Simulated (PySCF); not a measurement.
The aim was a calculation of H₂BO₂, doublet, at a GFN2-xTB geometry with PySCF with SCAN/pcseg-1.

Input for PySCF:
```python
from pyscf import gto, scf, dft

mol = gto.M(
    atom='''
O 
B  1 1.344121
O  2 1.344121 1 125.963554
H  1 0.968134 2 119.314350 3 -0.000001
H  3 0.968134 2 119.314350 1 0.000001
''',
    basis='pcseg-1',
    charge=0,
    spin=1,
    verbose=4,
)

mf = dft.UKS(mol)
mf.xc = 'scan'
mf.grids.level = 0
mf.kernel()
```

Output, abridged:

```
PySCF version 2.14.0

[INPUT] verbose = 4
[INPUT] num. atoms = 5
[INPUT] num. electrons = 23
[INPUT] charge = 0
[INPUT] spin (= nelec alpha-beta = 2S) = 1
[INPUT] symmetry False subgroup None
[INPUT] Mole.unit = angstrom
[INPUT] Symbol           X                Y                Z      unit          X                Y                Z       unit  Magmom
[INPUT]  1 O      0.000000000000   0.000000000000   0.000000000000 AA    0.000000000000   0.000000000000   0.000000000000 Bohr   0.0
[INPUT]  2 B      1.344121000000   0.000000000000   0.000000000000 AA    2.540020568277   0.000000000000   0.000000000000 Bohr   0.0
[INPUT]  3 O      2.133483632587   0.000000000000   1.087919067264 AA    4.031699756831   0.000000000000   2.055869082821 Bohr   0.0
[INPUT]  4 H     -0.473999229592  -0.000000014733   0.844161224117 AA   -0.895728727184  -0.000000027842   1.595233518558 Bohr   0.0
[INPUT]  5 H      1.728593141443  -0.000000014733   1.967320643415 AA    3.266567618128  -0.000000027842   3.717697215258 Bohr   0.0

nuclear repulsion = 60.4700111778461
number of shells = 13
number of NR pGTOs = 89
number of NR cGTOs = 52
basis = pcseg-1
ecp = {}

******** <class 'pyscf.dft.uks.UKS'> ********
method = UKS
initial guess = minao
damping factor = 0
level_shift factor = 0
DIIS = <class 'pyscf.scf.diis.CDIIS'>
diis_start_cycle = 1
diis_space = 8
diis_damp = 0
SCF conv_tol = 1e-09
SCF conv_tol_grad = None
SCF max_cycles = 50
direct_scf = True
direct_scf_tol = 1e-13
number electrons alpha = 12  beta = 11
XC library pyscf.dft.libxc version 7.1.2
    S. Lehtola, C. Steigemann, M. J. T. Oliveira, and M. A. L. Marques,  SoftwareX 7, 1–5 (2018)
XC functionals = scan
    J. Sun, A. Ruzsinszky, and J. P. Perdew,  Phys. Rev. Lett. 115, 036402 (2015)
    J. Sun, A. Ruzsinszky, and J. P. Perdew,  Phys. Rev. Lett. 115, 036402 (2015)
radial grids:
    Treutler-Ahlrichs [JCP 102, 346 (1995); DOI:10.1063/1.469408] (M4) radial grids

becke partition: Becke, JCP 88, 2547 (1988); DOI:10.1063/1.454033
pruning grids: <function nwchem_prune>
grids dens level: 0
symmetrized grids: False
atomic radii adjust function: <function treutler_atomic_radii_adjust>
small_rho_cutoff = 0
Set gradient conv threshold to 3.16228e-05
tot grids = 4504
init E= -176.68333099209

cycle= 1 E= -176.278067274416  delta_E= 0.405  |g|= 0.594  |ddm|= 1.64
cycle= 2 E= -176.027771479189  delta_E= 0.25  |g|= 1.02  |ddm|= 0.918
cycle= 3 E= -176.402867280279  delta_E= -0.375  |g|= 0.0594  |ddm|= 0.586
cycle= 4 E= -176.404626007225  delta_E= -0.00176  |g|= 0.0175  |ddm|= 0.0754
cycle= 5 E= -176.404782812582  delta_E= -0.000157  |g|= 0.00397  |ddm|= 0.0268
cycle= 6 E= -176.404790970385  delta_E= -8.16e-06  |g|= 0.000934  |ddm|= 0.00537
cycle= 7 E= -176.404791260047  delta_E= -2.9e-07  |g|= 0.000451  |ddm|= 0.000817
cycle= 8 E= -176.404791308931  delta_E= -4.89e-08  |g|= 0.000272  |ddm|= 0.000408
cycle= 9 E= -176.404791336271  delta_E= -2.73e-08  |g|= 1.62e-05  |ddm|= 0.000163
cycle= 10 E= -176.404791336485  delta_E= -2.14e-10  |g|= 3.87e-06  |ddm|= 2.33e-05
Extra cycle  E= -176.404791336497  delta_E= -1.16e-11  |g|= 2.15e-06  |ddm|= 5.77e-06
converged SCF energy = -176.404791336497  <S^2> = 0.75334254  2S+1 = 2.0033398
```

Task: Find the mistake and give the fix.

Result: grids.level = 0 is too coarse. The run ends without an error, but with the wrong result: -176.40479 Eh against -176.41687 Eh for the correct input (7.58 kcal/mol). Signs: electrons on the grid 22.987 in place of 23.000. Mend: leave the default.
```diff
 mf.xc = 'scan'
-mf.grids.level = 0
 mf.kernel()
```
